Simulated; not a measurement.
The same ligand exchange along the group B, Al, In.

Computed with an electronic-structure code on PBE0-D4/def2-TZVP structures; ΔE is electronic, products minus reactants. CCSD(T)/CBS is the MP2 limit (def2-TZVPP, def2-QZVPP) plus CCSD(T) − MP2 in def2-TZVPP, frozen cores. This one scheme is used for every species. DFT in def2-TZVPP. def2 core potentials past Kr. For In outer-core shells are correlated without core-valence functions, which leaves a few kJ/mol of doubt a bond. Each species was taken in one conformer, which may not be the lowest.

```tsv
reaction	B97M-V (kcal/mol)	HF/CBS(def2) (kcal/mol)	CCSD(T)/def2-SVP (kcal/mol)	ωB97M-V (kcal/mol)
`BC#N` + `N=C=O` → `BN=C=O` + `C#N`	-14.2	-15.5	-18.3	-15.0
`N#[C][AlH2]` + `N=C=O` → `O=C=[N][AlH2]` + `C#N`	-18.4	-20.8	-20.3	-18.2
`N#[C][InH2]` + `N=C=O` → `O=C=[N][InH2]` + `C#N`	-7.1	-8.1	-7.9	-6.1
```

Question: Give the CCSD(T)/CBS values in the same order. (Estimate.)

Answer: The calculation gave: -14.9, -18.5, -8.2 kcal/mol.

Largest T1 diagnostic: 0.018, for `N=C=O`.

Wall times of runs on species here (3 to 6 atoms): CCSD(T)/def2-SVP single point (8 runs), 0.25 to 1.5 s each; PBE0-D4/def2-TZVP vibrational analysis (8 runs), 3.6 to 61 s each. They ran on 2 to 4 threads of AMD EPYC 7R13 or Intel Xeon 6975P-C (where recorded). Some hosts were shared, and the program was a development build.
